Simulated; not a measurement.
The einsteinium ion Es2+ inside a hard spherical wall (all orbitals vanish at R), configuration held at [Rn] 5f11 and not refilled when levels cross. Method: scalar-relativistic Kohn-Sham, PBEsol, spin-polarised, spherical densities, point nucleus; open shells are filled with parallel spins first (spin-orbit coupling, left out, can overturn this in heavy ions); computed with a radial shooting solver on a logarithmic mesh with Libxc functionals. Eigenvalues in eV for spin up, with the zero of energy where the potential of the charges vanishes at infinity; a dash marks a level that is unbound or too diffuse for the functional's potential to be trusted. A positive occupied level is held by the wall or, in an anion where self-interaction has pushed it up, behind a barrier. The pressure on the wall is -dE/dV.

| R (bohr) | E (hartree) | kinetic (hartree) | e(5d) | e(6s) | e(6p) | e(5f) | e(7s, empty) | e(6d, empty) | pressure (GPa) |
|---|---|---|---|---|---|---|---|---|---|
| free | -33822.4727 | 41316.655 | -146.66 | -73.566 | -39.619 | -19.800 | -15.535 | -13.214 | 0 |
| 20 | -33822.4727 | 41316.655 | -146.66 | -73.566 | -39.619 | -19.800 | -15.535 | -13.214 | < 0.0001 |
| 10 | -33822.4727 | 41316.655 | -146.66 | -73.566 | -39.619 | -19.800 | -15.535 | -13.214 | < 0.0001 |
| 8 | -33822.4727 | 41316.656 | -146.66 | -73.565 | -39.618 | -19.799 | -15.514 | -13.203 | 0.000713 |
| 7 | -33822.4727 | 41316.656 | -146.66 | -73.560 | -39.614 | -19.794 | -15.432 | -13.164 | 0.00765 |
| 6 | -33822.4721 | 41316.662 | -146.62 | -73.533 | -39.591 | -19.764 | -15.088 | -13.008 | 0.0907 |
| 4 | -33822.4100 | 41317.181 | -145.26 | -72.431 | -38.564 | -18.516 | -8.407 | -9.949 | 22.2 |
| 3.5 | -33822.2584 | 41318.281 | -143.26 | -70.842 | -36.928 | -16.673 | -0.933 | -6.440 | 102 |
| 3 | -33821.7153 | 41321.724 | -138.46 | -67.053 | -32.622 | -12.218 | 15.663 | 1.473 | 504 |
| 2.5 | -33819.6706 | 41332.854 | -127.09 | -57.616 | -20.748 | -1.406 | 55.244 | 20.781 | 2810 |
| 2 | -33811.2290 | 41372.071 | -100.28 | -30.399 | 15.627 | 25.962 | 159.12 | 74.034 | 19100 |

Run times: 11 timed runs behind this took 0.26 to 0.34 s of wall time each (median 0.31 s), on one thread (processor not recorded).
